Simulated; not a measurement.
Ge+, configuration [Ar] 3d10 4s2 4p1. Method: Dirac Kohn-Sham, LDA (Slater exchange, Perdew-Wang correlation), spin-unpolarised, spherical densities, finite nucleus; open shells fill j = l - 1/2 first; Fermi nuclear charge, rms radius 4.0742 fm; computed with a radial shooting solver on a logarithmic mesh with Libxc functionals.

Normalised radial functions P(r) = r R(r) (large component), r in bohr:

r	3s1/2	3p1/2	3p3/2
0.005127	0.2007	0.0121	0.0091
0.005969	0.2261	0.0156	0.0122
0.006893	0.2519	0.0200	0.0160
0.008025	0.2808	0.0259	0.0212
0.009268	0.3091	0.0331	0.0277
0.01079	0.3394	0.0428	0.0365
0.01246	0.3674	0.0546	0.0473
0.01451	0.3947	0.0704	0.0620
0.01675	0.4167	0.0892	0.0796
0.0195	0.4334	0.1140	0.1030
0.02252	0.4403	0.1431	0.1306
0.02622	0.4347	0.1806	0.1666
0.03028	0.4137	0.2233	0.2078
0.03525	0.3709	0.2765	0.2596
0.04071	0.3075	0.3348	0.3166
0.0474	0.2139	0.4037	0.3846
0.05474	0.0992	0.4741	0.4547
0.06372	-0.0472	0.5502	0.5313
0.07359	-0.2044	0.6186	0.6012
0.08567	-0.3787	0.6788	0.6643
0.09894	-0.5363	0.7145	0.7043
0.1152	-0.6727	0.7174	0.7133
0.133	-0.7502	0.6750	0.6780
0.1549	-0.7521	0.5708	0.5826
0.1788	-0.6592	0.4090	0.4295
0.2082	-0.4522	0.1717	0.2008
0.2405	-0.1602	-0.1063	-0.0707
0.2799	0.2209	-0.4333	-0.3938
0.3233	0.6069	-0.7438	-0.7044
0.3764	0.9810	-1.0324	-0.9973
0.4346	1.2490	-1.2328	-1.2055
0.506	1.3975	-1.3391	-1.3229
0.5844	1.3968	-1.3310	-1.3261
0.6803	1.2633	-1.2185	-1.2245
0.7857	1.0497	-1.0397	-1.0535
0.9146	0.7849	-0.8119	-0.8302
1.056	0.5427	-0.5937	-0.6128
1.23	0.3308	-0.3904	-0.4074
1.42	0.1856	-0.2394	-0.2527
1.653	0.0887	-0.1283	-0.1373
1.909	0.0385	-0.0634	-0.0688
2.223	0.0135	-0.0262	-0.0290
2.567	0.0042	-0.0098	-0.0110
2.989	0.0010	-0.0029	-0.0033
3.451	0.0002	-0.0007	-0.0009
4.018	0.0000	-0.0001	-0.0002
4.64	0.0000	0.0000	0.0000
5.402	0.0000	0.0000	0.0000
6.239	0.0000	0.0000	0.0000
7.263	0.0000	0.0000	0.0000
8.388	0.0000	0.0000	0.0000
9.765	0.0000	0.0000	0.0000
11.28	0.0000	0.0000	0.0000
13.13	0.0000	0.0000	0.0000
15.16	0.0000	0.0000	0.0000
17.65	0.0000	0.0000	0.0000

3s1/2: eigenvalue -176.68 eV, 2 radial nodes at r = 0.0608, 0.257 bohr, <r> = 0.625 bohr, 90 % of the charge inside 0.936 bohr. 3p1/2: eigenvalue -127.24 eV, 1 radial node at r = 0.228 bohr, <r> = 0.640 bohr, 90 % of the charge inside 0.986 bohr. 3p3/2: eigenvalue -122.95 eV, 1 radial node at r = 0.232 bohr, <r> = 0.651 bohr, 90 % of the charge inside 1.00 bohr.

Timing: the calculation behind this took 0.17 s of wall time on one thread (processor not recorded).
